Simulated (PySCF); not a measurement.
Parents of the type HO-SiH2-X, proton removed and the species left after one step. All species are isolated molecules in the gas phase. One relaxed conformer stands for each flexible species; it need not be the lowest. The site is fixed along the series; a substituent can offer a better one. Strings in code marks are SMILES.

The S1–T1 gap (TDA) from two functionals at the same geometries (CAM-B3LYP-D3(BJ)/def2-TZVPD), both in PySCF: PBE-D3(BJ)/def2-TZVPD and TPSSh-D3(BJ)/def2-TZVPD. Excitations are Tamm–Dancoff values on a coarser integration grid.

```
species                                                                                                          PBE-D3(BJ)/def2-TZVPD (eV)  TPSSh-D3(BJ)/def2-TZVPD (eV)
---------------------------------------------------------------------------------------------------------------  --------------------------  ----------------------------
X = isopropyl, parent (`CC(C)[SiH2]O` (C–C–Si–O torsion -56°, C–Si–O–H torsion -78°))                        0.17                          0.18
X = fluoro, parent (`[SiH2](F)O` (H–O–Si–F torsion 72°))                                                     0.27                          0.31
X = hydroxy, parent                                                                                                                    0.21                          0.24
X = isocyano, parent                                                                                                                   1.02                          1.51
```

Over these rows, drawn at random from the members with no instability flagged (it was tested for open shells, ions and some series alone), PBE minus TPSSh-D3(BJ): mean -0.15 eV, from -0.50 eV to -0.01 eV.
